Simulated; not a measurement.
Molecular dynamics of H6HfN2OS

Input file:

```yaml
crystal:
  periodic: [false, false, false]
  atoms:
    - { symbol: Hf, position_ang: [-0.162963, -0.12536, -0.061426] }
    - { symbol: O, position_ang: [0.913747, 0.931914, -1.602964] }
    - { symbol: S, position_ang: [-0.436426, -1.624717, -1.832409] }
    - { symbol: H, position_ang: [0.48367, -0.134952, -2.069918] }
    - { symbol: "N", position_ang: [1.102375, -0.785723, 1.402959] }
    - { symbol: "N", position_ang: [-1.870469, 0.802971, 0.582413] }
    - { symbol: H, position_ang: [1.886133, 0.898366, -1.679845] }
    - { symbol: H, position_ang: [1.212604, -0.400558, 2.349394] }
    - { symbol: H, position_ang: [1.655835, -1.650439, 1.35401] }
    - { symbol: H, position_ang: [-2.783177, 0.741135, 0.113999] }
    - { symbol: H, position_ang: [-2.001228, 1.347263, 1.443889] }
basis:
  gaussian: { orbitals: def2-SVP }
hamiltonian:
  xc: pbe
md:
  timestep: 0.5
  n_steps: 200
  ensemble: nve
  temperature: 300.0
  initial_velocities: maxwell_boltzmann
  seed: 2469
```

Launched with:

```bash
$ dft run input.yaml --threads 2 --pin off --max-ram 3072MiB --backend cpu --events-out ev --progress --plain --runs-dir out
```

It starts at the highest image of a converged band. Of that band: The profile has 2 maxima (images 1, 5) with wells between them (image 3): this band takes more than one step, which may be the mechanism or a detour left from its start path. A vibrational analysis at the climbing image gives one clearly imaginary mode, 996i cm⁻¹: a first-order saddle point.

Output, in part (one step line in 7, the closing report, with atoms numbered from 0):

```
md step     0: t =     0.00 fs  T =   300.0 K  F+E_penalty+E_count = -17253.78864152 eV  E_kin = 0.349002 eV  conserved = -17253.43963952 eV  (32 SCF iters)
md step     7: t =     3.50 fs  T =   270.7 K  F+E_penalty+E_count = -17253.75407945 eV  E_kin = 0.314915 eV  conserved = -17253.43916419 eV  (30 SCF iters)
md step    14: t =     7.00 fs  T =   258.6 K  F+E_penalty+E_count = -17253.73925470 eV  E_kin = 0.300794 eV  conserved = -17253.43846042 eV  (30 SCF iters)
md step    21: t =    10.50 fs  T =   374.5 K  F+E_penalty+E_count = -17253.87522377 eV  E_kin = 0.435680 eV  conserved = -17253.43954347 eV  (31 SCF iters)
md step    28: t =    14.00 fs  T =   355.2 K  F+E_penalty+E_count = -17253.85196556 eV  E_kin = 0.413203 eV  conserved = -17253.43876285 eV  (32 SCF iters)
md step    35: t =    17.50 fs  T =   528.2 K  F+E_penalty+E_count = -17254.05458345 eV  E_kin = 0.614488 eV  conserved = -17253.44009555 eV  (32 SCF iters)
md step    42: t =    21.00 fs  T =   545.6 K  F+E_penalty+E_count = -17254.07307630 eV  E_kin = 0.634734 eV  conserved = -17253.43834197 eV  (33 SCF iters)
md step    49: t =    24.50 fs  T =   822.2 K  F+E_penalty+E_count = -17254.39708944 eV  E_kin = 0.956473 eV  conserved = -17253.44061666 eV  (32 SCF iters)
md step    56: t =    28.00 fs  T =   823.5 K  F+E_penalty+E_count = -17254.39696952 eV  E_kin = 0.957998 eV  conserved = -17253.43897137 eV  (32 SCF iters)
md step    63: t =    31.50 fs  T =   862.9 K  F+E_penalty+E_count = -17254.44327363 eV  E_kin = 1.003813 eV  conserved = -17253.43946075 eV  (32 SCF iters)
md step    70: t =    35.00 fs  T =   803.9 K  F+E_penalty+E_count = -17254.37418173 eV  E_kin = 0.935174 eV  conserved = -17253.43900791 eV  (32 SCF iters)
md step    77: t =    38.50 fs  T =   829.3 K  F+E_penalty+E_count = -17254.40505268 eV  E_kin = 0.964765 eV  conserved = -17253.44028797 eV  (32 SCF iters)
md step    84: t =    42.00 fs  T =   843.6 K  F+E_penalty+E_count = -17254.42170801 eV  E_kin = 0.981399 eV  conserved = -17253.44030938 eV  (30 SCF iters)
md step    91: t =    45.50 fs  T =   790.3 K  F+E_penalty+E_count = -17254.35805539 eV  E_kin = 0.919429 eV  conserved = -17253.43862674 eV  (31 SCF iters)
md step    98: t =    49.00 fs  T =   853.9 K  F+E_penalty+E_count = -17254.43306626 eV  E_kin = 0.993377 eV  conserved = -17253.43968876 eV  (32 SCF iters)
md step   105: t =    52.50 fs  T =   777.4 K  F+E_penalty+E_count = -17254.34303259 eV  E_kin = 0.904326 eV  conserved = -17253.43870674 eV  (32 SCF iters)
md step   112: t =    56.00 fs  T =   844.0 K  F+E_penalty+E_count = -17254.42227924 eV  E_kin = 0.981815 eV  conserved = -17253.44046461 eV  (32 SCF iters)
md step   119: t =    59.50 fs  T =   673.0 K  F+E_penalty+E_count = -17254.22122632 eV  E_kin = 0.782897 eV  conserved = -17253.43832947 eV  (31 SCF iters)
md step   126: t =    63.00 fs  T =   792.5 K  F+E_penalty+E_count = -17254.36217027 eV  E_kin = 0.921990 eV  conserved = -17253.44018035 eV  (32 SCF iters)
md step   133: t =    66.50 fs  T =   736.0 K  F+E_penalty+E_count = -17254.29472894 eV  E_kin = 0.856273 eV  conserved = -17253.43845545 eV  (31 SCF iters)
md step   140: t =    70.00 fs  T =   858.1 K  F+E_penalty+E_count = -17254.43814574 eV  E_kin = 0.998240 eV  conserved = -17253.43990579 eV  (32 SCF iters)
md step   147: t =    73.50 fs  T =   822.9 K  F+E_penalty+E_count = -17254.39608102 eV  E_kin = 0.957273 eV  conserved = -17253.43880754 eV  (32 SCF iters)
md step   154: t =    77.00 fs  T =  1002.0 K  F+E_penalty+E_count = -17254.60625168 eV  E_kin = 1.165703 eV  conserved = -17253.44054855 eV  (52 SCF iters)
md step   161: t =    80.50 fs  T =   957.9 K  F+E_penalty+E_count = -17254.55362571 eV  E_kin = 1.114407 eV  conserved = -17253.43921822 eV  (31 SCF iters)
md step   168: t =    84.00 fs  T =   904.3 K  F+E_penalty+E_count = -17254.49121756 eV  E_kin = 1.052051 eV  conserved = -17253.43916690 eV  (30 SCF iters)
md step   175: t =    87.50 fs  T =   837.2 K  F+E_penalty+E_count = -17254.41307299 eV  E_kin = 0.973934 eV  conserved = -17253.43913946 eV  (31 SCF iters)
md step   182: t =    91.00 fs  T =   882.1 K  F+E_penalty+E_count = -17254.46642924 eV  E_kin = 1.026216 eV  conserved = -17253.44021285 eV  (30 SCF iters)
md step   189: t =    94.50 fs  T =   852.5 K  F+E_penalty+E_count = -17254.43174526 eV  E_kin = 0.991723 eV  conserved = -17253.44002252 eV  (31 SCF iters)
md step   196: t =    98.00 fs  T =   747.8 K  F+E_penalty+E_count = -17254.30864090 eV  E_kin = 0.869909 eV  conserved = -17253.43873175 eV  (32 SCF iters)
md step   200: t =   100.00 fs  T =   727.3 K  F+E_penalty+E_count = -17254.28504457 eV  E_kin = 0.846107 eV  conserved = -17253.43893754 eV  (52 SCF iters)
Total energy: -17254.28512459 eV, -634.0832829541 hartree
Atom 0 at    -0.041837    -0.080618    -0.231883 Å, force     0.371571     1.141846     0.996231 eV/Å
Atom 1 at     0.789353     1.675905    -0.425941 Å, force     0.165951     0.116541    -0.345386 eV/Å
Atom 2 at    -0.843150    -1.970210    -1.501191 Å, force     0.879904    -2.330432    -1.323608 eV/Å
Atom 3 at     0.220693    -2.951530    -1.785794 Å, force    -1.317707     1.578222     0.424169 eV/Å
Atom 4 at     0.747493    -0.968258     1.396279 Å, force     0.014251    -0.411560     0.597076 eV/Å
Atom 5 at    -1.800127     0.527903     0.567669 Å, force    -0.238688    -0.795417    -0.151359 eV/Å
Atom 6 at     1.090364     2.590506    -0.540228 Å, force     0.004247    -0.234869    -0.035278 eV/Å
Atom 7 at     0.845413    -0.373749     2.241563 Å, force     0.143482    -0.506781    -0.195498 eV/Å
Atom 8 at     0.532365    -1.956865     1.648182 Å, force     0.215751     0.705313     0.029889 eV/Å
Atom 9 at    -2.383565     1.291973     0.261179 Å, force    -0.288634     0.767807    -0.201297 eV/Å
Atom 10 at    -2.434840    -0.183264     0.950761 Å, force     0.049872    -0.030669     0.205060 eV/Å
Dipole moment:     0.143177     0.302164     0.174433 e Å
```

All steps were run. The conserved energy stayed within 0.16 meV per atom of its start (net change 0.064 meV per atom), so the integration is sound. The kinetic energy rose, since the run started high on the potential surface and went downhill. A run of 0.1 ps of so small a system gives no equilibrium averages. The orbitals stay closed-shell, which can raise the energy where a bond breaks towards radicals; this wasn't checked here.

Between its relaxed ends the band would form Hf1–H4, O2–H4 and break S3–H4. These pairs go: Hf1–H4 2.11 → 3.27 Å, O2–H4 1.24 → 4.86 Å, S3–H4 1.77 → 1.48 Å. In the last frame they stand as before the step (other bonds may differ from the relaxed reactants and products). It ends as one piece, H6HfN2OS. Pairs count as bonded within 1.25 times the sum of covalent radii (0.12 Å more for H–H).

Last frame:

```xyz
11
Properties=species:S:1:pos:R:3
Hf -0.042 -0.081 -0.232
O 0.789 1.676 -0.426
S -0.843 -1.970 -1.501
H 0.221 -2.951 -1.786
N 0.748 -0.968 1.396
N -1.800 0.528 0.568
H 1.090 2.591 -0.540
H 0.845 -0.374 2.242
H 0.532 -1.957 1.648
H -2.384 1.292 0.261
H -2.435 -0.183 0.951
```

Time of the run: 4.5 min on 2 threads of AMD EPYC 9R45 96-Core Processor (Zen 5), on a shared host, peak memory 0.18 GiB.
